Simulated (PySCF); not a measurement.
H4Cl2Ga2, singlet, geometry from GFN2-xTB (such geometries of metal compounds can be far from the true shape). Base run: TPSS/STO-3G run with PySCF.

Geometry (Å):
```xyz
8

Ga     1.6282    -0.0004    -0.0062
Ga    -1.6282     0.0004     0.0062
Cl     0.0003     1.6011    -0.0076
H      2.3659     0.0060     1.3557
H      2.3556    -0.0070    -1.3737
Cl    -0.0003    -1.6011     0.0076
H     -2.3556     0.0070     1.3737
H     -2.3659    -0.0060    -1.3557
```
All else is at PySCF's defaults.

Variants of this job, named by their change:

```csv
change,E (Eh),HOMO (eV),HOMO-LUMO gap (eV),dipole (D),core-seconds (rough),outcome
base,-4717.39610,-0.21,0.83,0.00,10,converged
functional = x3lyp,-4717.01228,-2.29,4.04,0.00,7,converged
functional = bp86,-,-,-,-,-,not converged
functional = scan,-4717.84321,-0.50,1.26,0.00,20,converged
functional = blyp,___,___,___,0.00,10,converged
functional = wb97x_v,-,-,-,-,-,cut at the time limit
functional = m06l,-4717.46874,-0.31,1.26,0.00,20,converged
functional = m062x,-4717.26049,-5.02,7.94,0.00,10,converged
functional = wb97m_v,-,-,-,-,-,cut at the time limit
functional = lc_wpbe,___,___,___,0.00,20,converged
functional = mn15,-4710.88537,-3.22,5.83,0.00,10,converged
functional = m06,___,___,___,0.00,10,converged
functional = pbe0,-4716.64260,-2.59,4.40,0.00,6,converged
```

Q: Complete the blanks.

A: 
- functional = blyp, E (Eh): -4717.07554
- functional = blyp, HOMO (eV): -0.17
- functional = blyp, HOMO-LUMO gap (eV): 0.84
- functional = lc_wpbe, E (Eh): -4716.52740
- functional = lc_wpbe, HOMO (eV): -5.45
- functional = lc_wpbe, HOMO-LUMO gap (eV): 9.64
- functional = m06, E (Eh): -4717.13856
- functional = m06, HOMO (eV): -2.60
- functional = m06, HOMO-LUMO gap (eV): 4.64

Totals shift with the method and basis; they matter in differences.
